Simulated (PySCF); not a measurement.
Species: Ti(OCF3)4, C₄F₁₂O₄Ti (singlet state).
SMILES: `FC(F)(F)[O][Ti]([O]C(F)(F)F)([O]C(F)(F)F)[O]C(F)(F)F`

The closed-shell ground state was solved at several levels (PySCF, density fitting, gas phase, non-relativistic). Geometry: PBE0-D3(BJ)/def2-SVP; no solvent, vibrations or thermal averaging.

```
                          level  basis functions  total energy (Eh)  HOMO (eV)  LUMO (eV)  gap (eV)  dipole (D)
B3LYP/pcSseg-1 (pcSseg-2 on Ti)              413         -2501.1262     -10.68      -4.04      6.64        0.09
 PBE0/pcSseg-1 (pcSseg-2 on Ti)              413         -2499.3105     -11.01      -3.81      7.20        0.09
```

(1) What might PBE/pcSseg-1 (pcSseg-2 on Ti) (413 basis functions) give for the same quantities?

(2) Over all these levels, which gives the widest orbital gap and which the narrowest?

(3) In the pcSseg-1 (pcSseg-2 on Ti) basis, how does the gap go with the fixed share of exact exchange?

(4) How far do the dipole and the HOMO energy spread over the levels?

Results:

(1) Total energy -2499.3565 Eh, HOMO -9.06 eV, LUMO -4.50 eV, gap 4.56 eV, dipole 0.09 D.

(2) PBE0/pcSseg-1 (pcSseg-2 on Ti) (global hybrid, 25 % exact exchange) has the widest, 7.20 eV, and PBE/pcSseg-1 (pcSseg-2 on Ti) (GGA) the narrowest, 4.56 eV. From the narrowest to the widest the HOMO moves by -1.95 eV and the LUMO by +0.69 eV.

(3) PBE (0 %) 4.56 eV; B3LYP (20 %) 6.64 eV; PBE0 (25 %) 7.20 eV. Each rise in the share widens the gap here.

(4) The dipole runs from 0.09 to 0.09 D (mean 0.09 D) and the HOMO from -11.01 to -9.06 eV.

Wall time of the runs with 21 atoms in the input: B3LYP/pcSseg-1 Ti:pcSseg-2 NMR shielding, 2 min; PBE/pcSseg-1 Ti:pcSseg-2 NMR shielding, 2.1 min; PBE0/pcSseg-1 Ti:pcSseg-2 NMR shielding, 2.8 min. They ran on 2 threads of AMD EPYC 7B13. Each time covers all that its run computed. The hosts were shared with other jobs.
